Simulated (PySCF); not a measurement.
PtCpCl(PH3), C5H8ClPPt (singlet state).
Bonds: Pt1–C2, Pt1–C3, Pt1–C4, Pt1–C5, Pt1–C6, Pt1–Cl12, Pt1–P13, C2–C3, C2–C6, C3–C4, C4–C5, C5–C6. Hydrogens: H7 on C2; H8 on C3; H9 on C4; H10 on C5; H11 on C6; H14, H15, H16 on P13.

Method: PBE0-D3(BJ)/def2-SVP geometry optimisation, gas phase, def2 core potentials past Kr in PySCF 2.14.0; density fitting, grid level 1; the optimiser is geomeTRIC in internal coordinates, started from a GFN2-xTB structure with every atom displaced at random (about 0.03 Å).

At the end of the run (lengths in Å): C3–C4 1.372, Pt1–C5 2.276, Pt1–P13 2.218, Pt1–C4 2.637, P13–H16 1.420, Pt1–C3 2.629, Pt1–Cl12 2.334, C3–Pt1–P13 118.0°, C4–Pt1–P13 143.8°, C3–Pt1–C4 30.2°, Pt1–C6–C5 74.4°, C2–Pt1–C4–C3 -35°, C2–Pt1–C5–C4 -71°, H8–C3–C2–Pt1 115°, H10–C5–C6–Pt1 -112°.

Task: These geometries were met on the way; a selection of coordinates is given. Order them by energy above the end point, lowest first.
A. C3–C4 1.374, Pt1–C5 2.178, Pt1–P13 2.268, Pt1–C4 2.543, P13–H16 1.420, Pt1–C3 2.618, Pt1–Cl12 2.334, C3–Pt1–P13 115.0°, C4–Pt1–P13 139.3°, C3–Pt1–C4 30.8°, Pt1–C6–C5 70.3°, C2–Pt1–C4–C3 -35°, C2–Pt1–C5–C4 -70°, H8–C3–C2–Pt1 124°, H10–C5–C6–Pt1 -121°
B. C3–C4 1.533, Pt1–C5 2.128, Pt1–P13 2.364, Pt1–C4 2.533, P13–H16 1.332, Pt1–C3 2.546, Pt1–Cl12 2.273, C3–Pt1–P13 111.8°, C4–Pt1–P13 138.9°, C3–Pt1–C4 35.1°, Pt1–C6–C5 69.6°, C2–Pt1–C4–C3 -34°, C2–Pt1–C5–C4 -75°, H8–C3–C2–Pt1 129°, H10–C5–C6–Pt1 -125°
C. C3–C4 1.357, Pt1–C5 2.212, Pt1–P13 2.228, Pt1–C4 2.591, P13–H16 1.428, Pt1–C3 2.600, Pt1–Cl12 2.342, C3–Pt1–P13 116.9°, C4–Pt1–P13 140.4°, C3–Pt1–C4 30.3°, Pt1–C6–C5 71.6°, C2–Pt1–C4–C3 -33°, C2–Pt1–C5–C4 -72°, H8–C3–C2–Pt1 120°, H10–C5–C6–Pt1 -118°
D. C3–C4 1.374, Pt1–C5 2.241, Pt1–P13 2.212, Pt1–C4 2.627, P13–H16 1.426, Pt1–C3 2.657, Pt1–Cl12 2.342, C3–Pt1–P13 117.1°, C4–Pt1–P13 141.1°, C3–Pt1–C4 30.1°, Pt1–C6–C5 72.8°, C2–Pt1–C4–C3 -34°, C2–Pt1–C5–C4 -70°, H8–C3–C2–Pt1 117°, H10–C5–C6–Pt1 -114°
E. C3–C4 1.371, Pt1–C5 2.261, Pt1–P13 2.229, Pt1–C4 2.648, P13–H16 1.419, Pt1–C3 2.641, Pt1–Cl12 2.335, C3–Pt1–P13 117.1°, C4–Pt1–P13 141.7°, C3–Pt1–C4 30.0°, Pt1–C6–C5 74.0°, C2–Pt1–C4–C3 -35°, C2–Pt1–C5–C4 -70°, H8–C3–C2–Pt1 115°, H10–C5–C6–Pt1 -112°

Result: E (0.009 eV), D (0.028 eV), C (0.107 eV), A (0.181 eV), B (1.285 eV).

```tsv
step	E above end (eV)	rms distance from the end, all atoms (Å)	largest force (eV/Å)	rms shift of all bonds from the end (Å)
5	0.009	0.059	0.115	0.006
3	0.028	0.075	0.530	0.012
2	0.107	0.089	1.716	0.022
1	0.181	0.109	1.096	0.035
0	1.285	0.133	7.739	0.077
```

Rows stand in the order of the answer.

Run time: the PBE0-D3(BJ)/def2-SVP geometry optimisation behind this (16 atoms in its input) took 13 min of wall time on one thread of Intel Xeon at 2.5 GHz, with a peak memory of 0.8 GiB. The host was shared with other jobs.
